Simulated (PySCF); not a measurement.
**How methods differ on the ionisation energy of Lr⁸⁹⁺**

Lr⁸⁹⁺ [Ne] 3s2 3p2 (3P) → Lr⁹⁰⁺ [Ne] 3s2 3p1 (2P), as a difference of total energies. All numbers are calculated (PySCF 2.14, the spin-free X2C one-electron Hamiltonian (Gaussian nucleus), in an uncontracted even-tempered set (16 s from 36 bohr⁻², ratio 2.5; 13 p from 46 bohr⁻², ratio 2.5; 4 d from 170 bohr⁻², ratio 2.7; 4 f from 260 bohr⁻², ratio 2.7)). Correlated levels: outer shells: 1s2 frozen; virtual orbitals above 40 to 60 times the deepest correlated orbital energy dropped. The calculations carry no spin-orbit coupling.

```csv
method,ionisation energy (eV)
UHF,14022.9
MP2 (outer shells),14023.9
SCS-MP2 (outer shells),14023.7
CCSD (outer shells),14023.9
CCSD(T) (outer shells),14023.9
```

Spin-orbit coupling is strong in these open shells (close to jj coupling). The scalar numbers leave it out and a first-order estimate fails, so it can dominate the gap to the real levels.

Breit and QED terms and the two-electron picture change are absent.

For comparison: 15300 ± 300 eV (theoretical estimate listed by NIST; NIST Atomic Spectra Database, ionization energies).
